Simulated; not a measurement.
The numbers below are computed, except where a source is named.
Cm V, configuration [Rn] 5f6 (the NIST ground configuration).

Level of theory: Dirac Kohn-Sham, Slater X-alpha with alpha = 0.667, spin-unpolarised, spherical densities, point nucleus; open shells fill j = l - 1/2 first (a radial shooting solver on a logarithmic mesh with Libxc functionals).

Energy parts (hartree):
| part | energy |
|---|---|
| total | -31338.3795 |
| kinetic | 39464.9684 |
| electron-nucleus | -81778.8179 |
| Hartree | 11467.1679 |
| exchange | -491.6979 |

Orbitals (lengths in bohr, moments of r in powers of bohr; r(max) is where P^2 peaks; r(90%) holds 90 % of the orbital's charge):
orbital  occ.  eigenvalue (hartree)      <r^2>      <r>  r(90%)    r(max)  small-component weight
1s1/2       2             -4725.456  0.0002312  0.01279  0.0238  0.007491                1.41e-01
2s1/2       2             -898.2972   0.003383  0.05284  0.0839   0.04541                3.35e-02
2p1/2       2             -867.2918   0.002310  0.04255  0.0724   0.03201                3.37e-02
2p3/2       4             -693.1159   0.003470  0.05335  0.0868   0.04149                2.79e-02
3s1/2       2             -230.9609    0.02194   0.1379   0.204    0.1285                1.16e-02
3p1/2       2             -216.8970    0.01962   0.1292   0.196    0.1187                1.15e-02
3p3/2       4             -176.3162    0.02570   0.1486   0.223    0.1374                9.84e-03
3d3/2       4             -154.4699    0.01917   0.1278   0.199    0.1052                9.74e-03
3d5/2       6             -146.4457    0.02077   0.1334   0.206    0.1102                9.32e-03
4s1/2       2             -61.40798     0.1008   0.2986   0.428    0.2854                4.28e-03
4p1/2       2             -55.00563     0.1001   0.2962   0.430    0.2809                4.17e-03
4p3/2       4             -44.18810     0.1267   0.3340   0.482    0.3169                3.51e-03
4d3/2       4             -34.12752     0.1246   0.3289   0.487    0.3039                3.30e-03
4d5/2       6             -32.16993     0.1329   0.3399   0.502    0.3140                3.15e-03
4f5/2       6             -18.91046     0.1233   0.3251   0.502    0.2640                2.81e-03
4f7/2       8             -18.38181     0.1272   0.3304   0.509    0.2684                2.75e-03
5s1/2       2             -15.10236     0.4204   0.6131   0.865    0.5857                1.44e-03
5p1/2       2             -12.53282     0.4522   0.6344   0.902    0.6000                1.34e-03
5p3/2       4              -9.81838     0.5729   0.7143    1.02    0.6730                1.10e-03
5d3/2       4              -6.07377     0.7050   0.7880    1.14    0.7187                9.00e-04
5d5/2       6              -5.66790     0.7549   0.8155    1.18    0.7421                8.48e-04
5f5/2       6              -1.64551      1.564    1.145    1.80    0.9038                4.50e-04
5f7/2       0              -1.58986      1.639    1.172    1.84    0.9209                4.31e-04
6s1/2       2              -3.41121      1.960    1.326    1.88     1.226                3.67e-04
6p1/2       2              -2.62889      2.383    1.459    2.08     1.325                3.01e-04
6p3/2       4              -2.14930      3.122    1.671    2.39     1.513                2.31e-04

The highest occupied level is 5f5/2 at -44.777 eV. The density falls to 0.001 e/bohr^3 at r = 3.31 bohr. Summed over all electrons, <r^2> = 46.32 bohr^2, which gives a Langevin (diamagnetic) susceptibility term of -36.7 x 10^-6 cm^3/mol.

Time and hardware: the run behind this took 0.28 s of wall time on one thread (processor not recorded).
